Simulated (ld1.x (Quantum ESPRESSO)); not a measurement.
# lutetium: PAW pseudisation with PW91, scalar-relativistic reference atom.

ld1.x (Quantum ESPRESSO) 7.5 input, shortened:

```
&input
   title='Lu', zed=71., rel=1, dft='PW91', iswitch=3,
   config='[Xe] 4f14 5d1 6s1 6p0'
 /
 &inputp
   pseudotype=3, lpaw=.true., tm=.true., lloc=-1, rcloc=1.20,
   nlcc=.true., new_core_ps=.true., rcore=0.95,
   which_augfun='PSQ', rmatch_augfun=1.05
 /
8
5S  1  0   2.00   0.00  1.70  2.15  0.0
6S  2  0   1.00   0.00  1.70  2.15  0.0
5P  2  1   6.00   0.00  1.95  2.25  0.0
6P  3  1   0.00   0.00  1.95  2.25  0.0
5D  3  2   1.00   0.00  3.05  3.20  0.0
5D  3  2   0.00   3.80  3.05  3.20  0.0
4F  4  3  14.00   0.00  1.00  1.10  0.0
4F  4  3   0.00   3.70  1.00  1.10  0.0
 &test
   configts(1)='4f14 5s2 5p6 5d1 6s1 6p0'
 /
```

All-electron outer shells of the reference configuration (PW91, scalar-relativistic, ld1.x):

```json
{"shell": "4p", "level (eV)": "-364.92", "outermost node (bohr)": "0.25", "outermost maximum (bohr)": "0.47"}
{"shell": "4d", "level (eV)": "-198.68", "outermost node (bohr)": "0.23", "outermost maximum (bohr)": "0.48"}
{"shell": "5s", "level (eV)": "-67.85", "outermost node (bohr)": "0.57", "outermost maximum (bohr)": "1.04"}
{"shell": "5p", "level (eV)": "-38.44", "outermost node (bohr)": "0.61", "outermost maximum (bohr)": "1.19"}
{"shell": "4f", "level (eV)": "-16.40", "outermost node (bohr)": "–", "outermost maximum (bohr)": "0.47"}
{"shell": "6s", "level (eV)": "-10.26", "outermost node (bohr)": "1.41", "outermost maximum (bohr)": "2.89"}
{"shell": "5d", "level (eV)": "-7.93", "outermost node (bohr)": "0.68", "outermost maximum (bohr)": "1.80"}
{"shell": "6p", "level (eV)": "-6.05", "outermost node (bohr)": "1.71", "outermost maximum (bohr)": "3.81"}
```

Question: Is the overlap operator S = 1 + Σ q|β⟩⟨β| positive definite (Bessel basis up to 400 Ry)?

Answer: No: its lowest eigenvalue is -0.326, in the p channel, so the generalised eigenproblem breaks down once the basis is large enough.

Its largest configuration-test error is -5.5 meV (4f14 5s2 5p6 5d1 6s2 6p0). Test run stopped at test 2 of 7 (negative rho).

The ghost test of this file was not conclusive. Its overlap operator is not positive definite in a basis up to 400 Ry (lowest eigenvalue s -0.02, p -0.33), so the file is unfit for use: the generalised eigenproblem breaks down once the basis is large enough, and its test numbers describe a broken file.

Time and hardware: the run behind this took 2.3 s of wall time on one thread (processor not recorded).
